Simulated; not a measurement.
Results of a calculation; reference values are marked as such.
Species: Mn+. Configuration: [Ne] 3s2 3p5.75 3d5 4s1.25 (fractional occupations, a model configuration).

Level of theory: non-relativistic Kohn-Sham, AM05, spin-polarised, spherical densities, point nucleus; open shells are filled with parallel spins first (a radial shooting solver on a logarithmic mesh with Libxc functionals).

Energy parts (Ry):
part                       energy
total                 -2296.16243
kinetic                2293.59865
electron-nucleus      -5444.26486
Hartree                 953.63545
exchange-correlation    -99.13168

Orbitals (lengths in bohr, moments of r in powers of bohr; <r^-3> diverges for s and p1/2):
orbital  occ.  eigenvalue (Ry)  <r^-3>
1s up       1        -468.2096       -
1s down     1        -468.1981       -
2s up       1        -54.50437       -
2s down     1        -54.31943       -
2p up       3        -46.85659   403.0
2p down     3        -46.71272   404.8
3s up       1         -7.01628       -
3s down     1         -6.59829       -
3p up       3         -4.83170   50.16
3p down  2.75         -4.41792   49.04
3d up       5         -1.34151   4.366
3d down     0         -0.95379   4.049
4s up       1         -0.94696       -
4s down  0.25         -0.78405       -
4p up       0         -0.58262   3.432
4p down     0         -0.47644   2.352

The highest occupied level is 4s down at -10.668 eV. The configuration is held as typed, so some empty levels lie below it. Summed over all electrons, <r^2> = 27.10 bohr^2, which gives a Langevin (diamagnetic) susceptibility term of -21.5 x 10^-6 cm^3/mol.

Cost: the calculation behind this needed 0.17 s of wall time on one thread (processor not recorded).
